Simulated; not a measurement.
Molecule: sum formula GeOCl, charge 0, multiplicity 2. SMILES: [O]=[Ge][Cl]

Atoms: Ge1, O2, Cl3. Bonds: Ge1-O2, Ge1-Cl3.

Optimised bond lengths (Å) and angles (degrees) at several levels: r2SCAN/def2-TZVP with the program; B3LYP-D3(BJ)/def2-TZVP with the program; wB97X-V/def2-TZVP with the program.

```tsv
coordinate	r2SCAN/def2-TZVP	B3LYP-D3(BJ)/def2-TZVP	wB97X-V/def2-TZVP
Ge1-O2	?	1.677	1.656
Ge1-Cl3	?	2.195	2.159
O2-Ge1-Cl3	?	117.6	118.7
```

Q: Complete the blanks.

A: 
- Ge1-O2, r2SCAN/def2-TZVP: 1.661
- Ge1-Cl3, r2SCAN/def2-TZVP: 2.170
- O2-Ge1-Cl3, r2SCAN/def2-TZVP: 119.8
